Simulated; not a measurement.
Relaxed structures of CH3B2F, closed shell (PBE0-D4/def2-TZVP; forces vanish, vibrations not checked; lower isomers may exist, and structures with a doubtful reference or unclear bonds are left out; Å). Computed with an electronic-structure code (basis: def2-TZVPP); correlated methods freeze the cores.

Problem. Rank them by CCSD(T) energy, lowest first, and give each one's height above the lowest. Links in brackets join atoms within 1.22 times the sum of their covalent radii (1.1 for two metals). (To be estimated.)
A.
CH₃B₂F ([BH][CH][BH][F])
```
7
angstrom
B 0.2775 0.1525 -0.8040
C -0.5783 0.0089 0.2663
B 0.1115 -0.3715 1.5757
F 1.4412 -0.5394 1.6273
H 1.0735 0.2547 -1.6623
H -0.4856 -0.5361 2.6025
H -1.6543 0.1353 0.2672
```
B.
CH₃B₂F ([F][B]12[H][BH]1[CH]2)
```
7
angstrom
B -0.0523 0.2089 -0.8591
C -0.9078 0.0405 0.2919
B 0.4174 -0.2252 0.7426
F 1.2861 -0.5515 1.6821
H 1.1509 -0.0432 -0.4020
H 0.0519 0.4679 -2.0126
H -1.9463 0.1027 0.5570
```
C.
CH₃B₂F ([F][B]1[BH][CH2]1)
```
7
angstrom
B 0.9341 -0.0204 -0.4478
C -0.5403 0.1729 -0.4113
B 0.3687 -0.2753 0.9321
F -0.0697 -0.5065 2.1374
H 1.6904 0.0957 -1.3450
H -1.1249 0.4664 -1.2822
H -1.2585 0.0673 0.4167
```

Solution. Computed: B (0.000 eV), A (0.412 eV), C (1.165 eV). Heights count from the lowest.

The T1 diagnostic stays at or below 0.015.

For scale, one of the runs: CCSD(T)/def2-TZVPP, 166 basis functions, launched by `dft run in.yaml --threads 2 --pin off --events-out ev --progress --plain --max-ram 4352MiB`. The run took 13 s on 2 CPU threads of an Intel Xeon 6975P-C (shared host), with 1.5 GiB of host memory at its peak.
